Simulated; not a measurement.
The lead ion Pb70+, 12 electrons, occupied as [Ne] 3s2.

All-electron calculation, scalar-relativistic Kohn-Sham, TASK exchange with Perdew-Wang LDA correlation, spin-unpolarised, spherical densities, finite nucleus; meta-GGA in the generalised Kohn-Sham scheme; Fermi nuclear charge, rms radius 5.5012 fm. Program: a radial shooting solver on a logarithmic mesh with Libxc functionals.

Energy parts (Ry):
part                       energy
total                 -29148.2318
kinetic                34227.0908
electron-nucleus      -65197.4717
Hartree                 2146.3725
exchange-correlation    -324.2234

Orbitals (lengths in bohr, moments of r in powers of bohr; <r^-3> diverges for s and p1/2):
orbital,occ.,eigenvalue (Ry),<r^-3>
1s,2,-6954.753,-
2s,2,-1609.875,-
2p,6,-1448.180,30490
3s,2,-658.8622,-

The highest occupied level is 3s at -8964.3 eV. For comparison, the ionisation energy in NIST's Atomic Spectra Database is 9000 eV (theoretical). In exact Kohn-Sham theory the highest level is minus the ionisation energy, but local and semilocal functionals leave it too shallow, through self-interaction and a potential that decays too fast; potentials with the right tail come closer. The electron density at the nucleus is 2.975e+06 e/bohr^3 (large components only). The density falls to 0.001 e/bohr^3 at r = 0.46 bohr. Summed over all electrons, <r^2> = 0.09687 bohr^2, which gives a Langevin (diamagnetic) susceptibility term of -0.0767 x 10^-6 cm^3/mol.

Beside tabulated values, note that scalar-relativistic runs lack spin-orbit coupling.

Time and hardware: the calculation behind this took 0.04 s of wall time on one thread (processor not recorded).
